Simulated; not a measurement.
A nudged elastic band was laid between two geometries of CH3BF2 + H2Se (10 atoms, charge 0, multiplicity 1).

Computed with RKS B3LYP-D4/def2-SVP.

| Property | Result |
| --- | --- |
| movable images | 7 |
| climbing image | yes |
| spring | 5.0 eV/Å² |
| optimiser | quadratic models (default) |
| start path | through a guess of the saddle point |
| force threshold | 0.03 eV/Å |
| iteration limit | 60 |
| end points | relaxed |

Image 0:

```xyz
10
Properties=species:S:1:pos:R:3
B -0.671 0.511 -0.608
C 0.707 0.204 -1.277
F -1.780 -0.137 -0.947
F -0.834 1.528 0.235
H 0.908 -0.765 2.497
Se -0.308 -1.420 1.976
H 0.782 0.781 -2.216
H 0.805 -0.860 -1.540
H 1.552 0.504 -0.640
H -1.162 -0.346 2.519
```

Image 8:

```xyz
10
Properties=species:S:1:pos:R:3
B -1.599 0.173 0.422
C 1.478 -0.073 -1.002
F -2.016 -0.317 -0.731
F -1.263 1.449 0.479
H 1.126 -0.589 -0.098
Se -1.513 -1.001 1.979
H 0.658 0.505 -1.451
H 1.837 -0.819 -1.727
H 2.301 0.606 -0.735
H -1.009 0.065 2.864
```

(1) What changes between the two ends?

(2) Give the energies along the band, and the barrier.

(3) What is the geometry of the highest image?

Answers

(1) Bonds broken: B1–C2, H5–Se6. Bonds formed: B1–Se6, C2–H5. CH3BF2 + H2Se becomes BF2HSe + CH4.

(2) The run converged. The highest image is number 5 of 0 to 8, 37.6 kcal/mol above the first end and 45.4 kcal/mol above the last; the last end lies 7.8 kcal/mol below the first. Neighbouring images differ by up to 1.4 eV, so the band resolves the path poorly. A vibrational analysis at the climbing image gives one clearly imaginary mode, 1077i cm⁻¹: a first-order saddle point. The orbitals stay closed-shell, which can raise the energy where a bond breaks towards radicals; this wasn't checked here.

```
image  path coordinate (Å)  energy (kcal/mol)  B1–C2 (Å)  H5–Se6 (Å)  B1–Se6 (Å)
    0                 0.00                0.0       1.56        1.48        3.25
    1                 0.78                0.1       1.56        1.48        3.28
    2                 1.55                0.3       1.56        1.47        3.25
    3                 2.33                1.9       1.57        1.47        3.26
    4                 3.11               10.7       1.58        1.49        2.84
    5                 3.88               37.6       1.77        1.81        2.28
    6                 4.73                5.0       2.47        2.40        2.00
    7                 5.58               -6.3       3.04        2.86        1.96
    8                 6.43               -7.8       3.40        3.38        1.95
```

(3) 
```xyz
10
Properties=species:S:1:pos:R:3
B -0.800 0.207 -0.127
C 0.841 0.057 -0.777
F -1.654 -0.364 -0.996
F -0.993 1.482 0.255
H 0.283 -0.560 0.374
Se -0.797 -1.120 1.721
H 0.569 0.733 -1.605
H 1.143 -0.908 -1.206
H 1.665 0.517 -0.213
H -0.258 -0.045 2.576
```

Run time: 6.4 min on 2 threads of AMD EPYC 7R13 Processor (Zen 3) (shared host), peak memory 0.3 GiB.
